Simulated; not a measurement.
The numbers below are computed, except where a source is named.
Dispersion coefficients C6 (hartree bohr^6) between ground-configuration atoms and ions, from the Casimir-Polder integral (3/pi) of alpha_A(iw) alpha_B(iw). Code: a radial shooting solver on a logarithmic mesh with Libxc functionals. Model: non-relativistic Kohn-Sham, LDA (Slater exchange, Perdew-Wang correlation), spin-polarised, spherical densities, point nucleus; open shells are filled with parallel spins first (spin-orbit coupling, left out, can overturn this in heavy ions). Response by self-consistent Sternheimer equations with the Hartree and adiabatic LDA kernel.

\begin{tabular}{lrrrrrrr}
C6 & He & Ge & Rb & Ge+ & Cl+ & Be+ & Pd \\ \hline
He & 1.866 &  &  &  &  &  &  \\
Ge & 23.28 & 383.4 &  &  &  &  &  \\
Rb & 50.74 & 1056 & 4298 &  &  &  &  \\
Ge+ & 13.36 & 199.6 & 497.0 & 107.7 &  &  &  \\
Cl+ & 8.781 & 116.0 & 261.0 & 65.35 & 41.94 &  &  \\
Be+ & 7.587 & 141.9 & 446.6 & 70.45 & 38.68 & 55.70 &  \\
Pd & 18.50 & 273.5 & 709.6 & 147.3 & 89.82 & 97.37 & 203.4 \\
\end{tabular}

Static polarisabilities (bohr^3): He ([He]) 1.659, Ge ([Ar] 3d10 4s2 4p2) 44.28, Rb ([Kr] 5s1) 301.1, Ge+ ([Ar] 3d10 4s2 4p1) 18.71, Cl+ ([Ne] 3s2 3p4) 8.851, Be+ ([He] 2s1) 21.22, Pd ([Kr] 4d10) 28.39. The combination rule 2 Ca Cb / ((alpha_b/alpha_a) Ca + (alpha_a/alpha_b) Cb) gives 232.1 for Cl+-Rb, against 261.0 from the integral.

Timing: 7 timed runs behind this took 0.18 to 2.1 s of wall time each (median 1.5 s), on one thread (processor not recorded).
